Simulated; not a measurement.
Species: Fr5+. Configuration: [Hg] 6p2. Calculated with a radial shooting solver on a logarithmic mesh with Libxc functionals: scalar-relativistic Kohn-Sham, exchange-only LDA, spin-polarised, spherical densities, point nucleus; open shells are filled with parallel spins first (spin-orbit coupling, left out, can overturn this in heavy ions).

X-ray form factor f0, the Fourier transform of the density (f0(0) = 82):

sin(theta)/lambda (1/angstrom)  f0 (electrons)
0.05                                    81.297
0.1                                     79.309
0.15                                    76.350
0.2                                     72.813
0.25                                    69.048
0.3                                     65.305
0.4                                     58.361
0.5                                     52.338
0.6                                     47.185
0.8                                     39.026
1                                       32.853
1.25                                    26.766
1.5                                     22.053
2                                       16.290

Cost: the run behind this needed 0.33 s (wall time) on one thread (processor not recorded).
